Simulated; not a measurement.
Values are calculated unless marked as measured or tabulated.
Species: the curium ion Cm+. Configuration: [Rn] 5f7 7s2. Code: a radial shooting solver on a logarithmic mesh with Libxc functionals. Model: scalar-relativistic Kohn-Sham, LDA (Slater exchange, VWN5 correlation), spin-polarised, spherical densities, finite nucleus; open shells are filled with parallel spins first (spin-orbit coupling, left out, can overturn this in heavy ions); Fermi nuclear charge, rms radius 5.8153 fm; hard spherical wall at 5 bohr.

Unscreened Slater integrals over Kohn-Sham orbitals (hartree). They are taken over the spin-up orbitals. Empty in this configuration: 6d.

| integral | value |
|---|---|
| F0(7s,7s) | 0.31322 |
| F0(7s,5f) | 0.38191 |
| G3(7s,5f) | 0.029218 |
| F0(7s,6p) | 0.36539 |
| G1(7s,6p) | 0.047550 |
| F0(7s,6s) | 0.37721 |
| G0(7s,6s) | 0.019781 |
| F0(7s,6d) | 0.33579 |
| G2(7s,6d) | 0.13435 |
| F0(5f,5f) | 0.75553 |
| F2(5f,5f) | 0.37317 |
| F4(5f,5f) | 0.24272 |
| F6(5f,5f) | 0.17784 |
| F0(5f,6p) | 0.60775 |
| F2(5f,6p) | 0.27082 |
| G2(5f,6p) | 0.18123 |
| G4(5f,6p) | 0.13323 |
| F0(5f,6s) | 0.70122 |
| G3(5f,6s) | 0.22306 |
| F0(5f,6d) | 0.45397 |
| F2(5f,6d) | 0.15212 |
| F4(5f,6d) | 0.081190 |
| G1(5f,6d) | 0.087071 |
| G3(5f,6d) | 0.065672 |
| G5(5f,6d) | 0.049551 |
| F0(6p,6p) | 0.54064 |
| F2(6p,6p) | 0.29498 |
| F0(6p,6s) | 0.59255 |
| G1(6p,6s) | 0.36489 |
| F0(6p,6d) | 0.42993 |
| F2(6p,6d) | 0.20658 |
| G1(6p,6d) | 0.22455 |
| G3(6p,6d) | 0.14095 |
| F0(6s,6s) | 0.67080 |
| F0(6s,6d) | 0.44949 |
| G2(6s,6d) | 0.10591 |
| F0(6d,6d) | 0.37570 |
| F2(6d,6d) | 0.20624 |
| F4(6d,6d) | 0.13924 |

Derived for the open shells (J is the average intra-shell exchange parameter used in DFT+U). 5f: F4/F2 = 0.650, F6/F2 = 0.477, J = (286 F2 + 195 F4 + 250 F6)/6435 = 0.03085 hartree.

Run time: the calculation behind this took 0.31 s (wall time) on one thread (processor not recorded).
